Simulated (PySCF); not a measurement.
C₂H₆Cd, charge +1, doublet, at a GFN2-xTB geometry (such geometries of metal compounds can be far from the true shape) (a state made from the parent by changing its charge; the spin is typed, not shown lowest) (core potentials on Cd).

PySCF was given this input:
```python
from pyscf import gto, scf, dft

mol = gto.Mole()
mol.atom = '''
    Cd   -0.000373    0.003440    0.000232
    C     1.731822    0.272763   -1.393984
    H     2.382563   -0.580095   -1.208486
    H     2.178864    1.225476   -1.115331
    H     1.297607    0.275399   -2.392319
    C    -1.729961   -0.289934    1.392828
    H    -2.186480   -1.229659    1.086646
    H    -2.373819    0.573870    1.236471
    H    -1.292009   -0.327068    2.388840
'''
mol.basis = 'def2-svp'
mol.ecp = {'Cd': 'def2-svp'}
mol.charge = 1
mol.spin = 1
mol.verbose = 4
mol.build()

mf = dft.UKS(mol)
mf.xc = 'b3lyp5'
mf.kernel()
```

**Question.** Predict the <S^2> from B3LYP5/def2-SVP (PySCF).

**Answer.** 0.776

**Question.** Estimate the number of basis functions that B3LYP5/def2-SVP returns for this input.

**Answer.** 89

**Question.** What nuclear repulsion energy does B3LYP5/def2-SVP give?

**Answer.** 108.2208 Eh

**Question.** What is the computed Mulliken (on the basis functions themselves) charges in atom order (B3LYP5/def2-SVP)?

**Answer.** Cd1 0.59, C2 -0.19, H3 0.13, H4 0.13, H5 0.13, C6 -0.19, H7 0.13, H8 0.13, H9 0.13

These values belong to the state on which the SCF converged, which isn't shown to be the lowest.
